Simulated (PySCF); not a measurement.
Delta-SCF ions had no search for a lower state. Excitations are Tamm–Dancoff values on a coarser integration grid. The basis has no diffuse functions, so Rydberg states are missing or too high.

## C₆H₁₈InN₃, SMILES `C[N](C)[In]([N](C)C)[N](C)C` (charge 0, multiplicity 1)

Level of theory: TPSSh-D3(BJ)/def2-TZVP // PBE0-D3(BJ)/def2-SVP run with PySCF.

```yaml
HOMO: -4.95 eV
dipole_moment: 0.33 D
HOMO–LUMO gap: 3.86 eV
LUMO: -1.09 eV
S1 excitation (TDA): 3.42 eV
S1 oscillator strength: 0.013
brightest of the four lowest singlets (TDA): 4.32 eV
T1 excitation (TDA): 3.05 eV
S1–T1 gap (TDA): 0.37 eV
vertical ionisation energy (Delta-SCF): 6.83 eV
total_energy: -593.9674 Ha
cost: about 90 core-minutes (a rough figure)
```

```xyz
28

C      1.6153     2.5861    -0.1746
N      0.3221     1.9810    -0.3206
C     -0.6513     2.8397    -0.9331
In    -0.0008     0.0011     0.0074
N      1.5812    -1.2653     0.1694
C      2.8119    -1.0670    -0.5423
C      1.4824    -2.5485     0.8046
N     -1.8804    -0.6687     0.3950
C     -2.2908    -2.0224     0.1514
C     -2.9658     0.2154     0.7113
H      2.0752     2.8715    -1.1462
H      1.5645     3.5147     0.4323
H      2.3190     1.9100     0.3353
H     -0.3570     3.1637    -1.9552
H     -0.8117     3.7678    -0.3442
H     -1.6285     2.3403    -1.0227
H      2.9658    -1.8125    -1.3529
H      3.6936    -1.1469     0.1285
H      2.8501    -0.0707    -1.0097
H      1.5212    -3.3956     0.0850
H      2.3121    -2.7112     1.5245
H      0.5441    -2.6435     1.3728
H     -2.7991    -2.4646     1.0345
H     -1.4299    -2.6676    -0.0832
H     -3.0036    -2.1099    -0.6974
H     -3.5232    -0.1282     1.6082
H     -3.7124     0.2993    -0.1087
H     -2.6040     1.2319     0.9308
```
Charge 0, spin multiplicity 1.
